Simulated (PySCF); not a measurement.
O$_{4}$Os (SMILES [O]=[Os](=[O])(=[O])=[O]), singlet, geometry from GFN2-xTB (such geometries of metal compounds can be far from the true shape) (core potentials on Os).

Here is a job for PySCF.
```python
from pyscf import gto, scf, dft

mol = gto.M(
    atom='''
Os    0.000000   -0.000000    0.000000
O     1.112794    0.658356   -0.975418
O     0.738504   -0.820376    1.185234
O    -0.936291   -1.009404   -0.853021
O    -0.915007    1.171423    0.643205
''',
    basis='def2-sv(p)',
    ecp={'Os': 'def2-sv(p)'},
    charge=0,
    spin=0,
    verbose=5,
)

mf = dft.RKS(mol)
mf.xc = 'pbe'
mf.kernel()
```

Question: Predict the total energy from PySCF with PBE/def2-SV(P).

Answer: -391.0472 Eh

Question: What number of basis functions does PBE/def2-SV(P) give?

Answer: 81

Question: What nuclear repulsion energy does PBE/def2-SV(P) give?

Answer: 244.1154 Eh

Question: Predict the dipole moment from PBE/def2-SV(P).

Answer: 0.00 D

Question: Predict the HOMO-LUMO gap from PBE/def2-SV(P).

Answer: 4.87 eV

Question: Estimate the HOMO energy that PBE/def2-SV(P) returns for this input.

Answer: -8.96 eV
